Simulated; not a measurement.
Calculated with an electronic-structure code (gas phase, PBE0-D4/def2-TZVP geometries, no zero-point term in ΔE). CCSD(T)/CBS is the MP2 limit (def2-TZVPP, def2-QZVPP) plus CCSD(T) − MP2 in def2-TZVPP, frozen cores. Functionals use def2-TZVPP. For Br outer-core shells are correlated without core-valence functions, which leaves a few kJ/mol of doubt a bond. Scalar relativity is left out up to krypton. Each species was taken in one conformer, which may not be the lowest.

Reaction (ligand exchange at the Si–C bond): `O[SiH2]C(F)Br` + `C[SiH](O)F` → `C[SiH](F)O[SiH2]O` + `FCBr`

`O[SiH2]C(F)Br`:

Z-matrix (Å, degrees):
```
Si
C 1 1.904
O 1 1.635 2 110.9
H 1 1.488 2 105.6 3 -121.7
H 1 1.477 2 108.9 3 118.5
Br 2 1.947 1 109.9 3 -58.9
F 2 1.374 1 109.8 3 61.1
H 2 1.092 1 114.8 3 -176.9
H 3 0.958 1 118.4 2 -56.2
```

`C[SiH](O)F`:

Z-matrix (Å, degrees):
```
C
Si 1 1.851
H 1 1.093 2 110.5
H 1 1.093 2 110.6 3 -119.8
H 1 1.093 2 111.4 3 119.7
O 2 1.634 1 113.2 3 179.7
F 2 1.601 1 107.2 3 -59.2
H 2 1.477 1 113.7 3 59.6
H 6 0.958 2 119.0 1 51.4
```

`C[SiH](F)O[SiH2]O`:

Cartesian coordinates in Å:
```
C -0.808 1.670 0.871
Si 0.799 0.958 0.311
F 1.420 0.106 1.520
O 0.612 -0.049 -0.952
Si 0.059 -1.550 -1.299
O -0.608 -2.263 0.018
H -1.500 0.873 1.153
H -1.268 2.256 0.071
H -0.666 2.324 1.735
H 1.803 1.977 -0.062
H -1.029 -1.444 -2.291
H 1.208 -2.337 -1.810
H -0.024 -2.521 0.734
```

`FCBr`:

Z-matrix (Å, degrees):
```
C
F 1 1.352
Br 1 1.935 2 110.7
H 1 1.088 2 109.8 3 117.8
H 1 1.088 2 109.8 3 -117.8
```

```tsv
level	ΔE (kcal/mol)
r2SCAN-D4	-34.3
ωB97X-V	-34.6
B2PLYP	-35.5
r2SCAN	-34.2
CCSD/def2-TZVPP	-35.9
HF/def2-QZVPP	-41.1
HF/CBS(def2)	-41.1
MP2/CBS(def2)	-34.9
```

(1) What does CCSD(T)/CBS give? (Best estimate.)

Largest T1 diagnostic among the species: 0.011.

Answers

(1) Computed: -34.6 kcal/mol. The listed levels differ from it by 0.3, 0.0, -0.9, 0.4, -1.3, -6.5, -6.5, -0.3 kcal/mol.

From PBE to PBE0 (25 % exact exchange), in def2-TZVPP and without D4, ΔE moves by −2.1 kcal/mol. In def2-TZVPP, CCSD(T) changes the Hartree–Fock value by +5.5 kcal/mol (the triples alone add +0.8 kcal/mol) and MP2 changes it by +5.2 kcal/mol.

CCSD(T)/CBS has its own doubt, a few kJ/mol and more with outer-core shells, so smaller differences from it don't rank the levels.

Wall-clock times of runs on species here (5 to 13 atoms): PBE0-D4/def2-TZVPP single point (4 runs), 0.85 to 3.6 s each on 2 to 4 threads, plus one NVIDIA H100 GPU for one of the runs; wB97X-V/def2-TZVPP single point (4 runs), 2.3 to 8.5 s each on 2 to 4 threads, plus one NVIDIA H100 GPU for one of the runs; PBE0-D4/def2-TZVP relaxation (4 runs), 6.5 to 97 s each on 2 to 4 threads, plus one NVIDIA H100 GPU for one of the runs; PBE0-D4/def2-TZVP vibrational analysis (2 runs), 14 s to 1.8 min each on 2 threads. They ran on AMD EPYC 7R13 or Arm Neoverse V1 (where recorded). Some hosts and some GPUs were shared with other jobs. The program was a development build.
